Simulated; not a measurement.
**What each rung costs, and what it gives**

Saddle point of CH$_{8}$FNSi, closed shell (CH₇NSi ([CH3][SiH2][NH2]) + HF → CH₅FSi ([CH3][SiH2][F]) + NH₃; bonds formed: Si1–F7, N2–H6; bonds broken: Si1–N2, H6–F7), PBE0-D4/def2-TZVP structure:

Si1  (-0.679, 0.162, 0.012)
N2  (-0.019, -1.546, 0.373)
H3  (-1.565, -0.221, -1.149)
H4  (-1.651, 0.577, 1.043)
C5  (0.532, 1.347, -0.752)
H6  (0.547, -1.038, 1.228)
F7  (0.669, 0.154, 1.717)
H8  (-0.725, -2.215, 0.657)
H9  (0.548, -1.952, -0.361)
H10  (1.044, 1.932, 0.009)
H11  (1.285, 0.796, -1.324)
H12  (0.013, 2.005, -1.454)
(Å)

Barriers are electronic and count from the start structure reached by relaxing down the imaginary mode.

Program: an electronic-structure code. Basis: as named in each row. Cores are frozen in the correlated methods. B3LYP uses VWN-RPA correlation. Extrapolation: Hartree–Fock as exp(−7.88 √X), correlation as X^−2.97.

Times are rough, for one single point on 4 threads of a shared host (Arm Neoverse V1).

The estimate by CCSD(T) at an estimated basis limit (MP2 extrapolated from triple and quadruple zeta, plus CCSD(T) − MP2 in triple zeta) is 78.4 kJ/mol.

```
      method       basis  time (s)  barrier (kJ/mol)  method less estimate
          HF      STO-3G   under 1             217.7                 139.3
      PBE-D4      STO-3G   under 1              29.2                 -49.2
       SPW92    def2-SVP   under 1              29.9                 -48.5
    B3LYP-D4       6-31G   under 1              35.9                 -42.5
      PBE-D4    def2-SVP   under 1              49.0                 -29.4
     PBE0-D4    def2-SVP   under 1              62.1                 -16.3
       SPW92  def2-TZVPP         1              42.2                 -36.2
     BLYP-D4  def2-TZVPP         2              69.3                  -9.1
      PBE-D4  def2-TZVPP         2              61.0                 -17.4
    B3LYP-D4  def2-TZVPP         2              75.8                  -2.7
    BHLYP-D4  def2-TZVPP         2              84.9                   6.4
     PBE0-D4  def2-TZVPP         2              71.1                  -7.4
CAM-B3LYP-D4  def2-TZVPP         3              73.4                  -5.0
     wB97M-V    def2-SVP         4              60.1                 -18.3
     CCSD(T)    def2-SVP         4              80.0                   1.6
   r2SCAN-D4  def2-TZVPP         4              65.2                 -13.2
  r2SCAN0-D4  def2-TZVPP         4              73.1                  -5.3
      B2PLYP  def2-TZVPP         5              77.4                  -1.0
    PBE-QIDH  def2-TZVPP         5              76.5                  -1.9
  RPA on PBE  def2-TZVPP         5              78.1                  -0.3
     wB97X-V  def2-TZVPP         6              72.4                  -6.0
     wB97M-V  def2-TZVPP         8              69.9                  -8.6
      B97M-V  def2-TZVPP         8              72.4                  -6.0
         MP2  def2-QZVPP        21              77.3                  -1.1
     CCSD(T)  def2-TZVPP       130              80.2                   1.8
```

All methods are single points on the PBE0-D4 structures.

No T1 diagnostic of these runs exceeds 0.012.

Steps of this kind, hydrogen fluoride cutting a network bond, underlie vapour etching and the fluorination step of atomic layer etching.

Labels in which every atom is bracketed show which atoms are joined, not bond orders.
